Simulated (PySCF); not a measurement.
CH4Si, charge -1, doublet, at a GFN2-xTB geometry (a state made from the parent by changing its charge; the spin is typed, not shown lowest).

Here is a job for PySCF.
```python
from pyscf import gto, scf, dft, solvent

mol = gto.Mole()
mol.atom = '''
    C    -1.159299   -0.053261    0.364355
    Si    0.557141    0.023935   -0.214422
    H    -1.793332    0.790473    0.048519
    H    -1.687932   -0.989355    0.123706
    H     1.388186   -1.084375    0.371460
    H     1.248897    1.267727    0.272097
'''
mol.basis = '6-31g*'
mol.charge = -1
mol.spin = 1
mol.verbose = 4
mol.build()

mf = dft.UKS(mol)
mf.xc = 'b3lyp'
mf = mf.PCM()
mf.with_solvent.method = 'IEF-PCM'
mf.with_solvent.eps = 19.264
mf.with_solvent.lebedev_order = 11
mf.kernel()
```

Task: What does this run give for the Mulliken (on the basis functions themselves) charges in atom order, number of basis functions, nuclear repulsion energy, HOMO energy, <S^2>?

Result: 
The Mulliken (on the basis functions themselves) charges in atom order is C1 -0.61, Si2 -0.27, H3 0.09, H4 0.09, H5 -0.15, H6 -0.15, the number of basis functions is 40 and the nuclear repulsion energy is 49.5521 Eh. The HOMO energy is -2.65 eV and the <S^2> is 0.757.

These values belong to the state on which the SCF converged, which isn't shown to be the lowest.
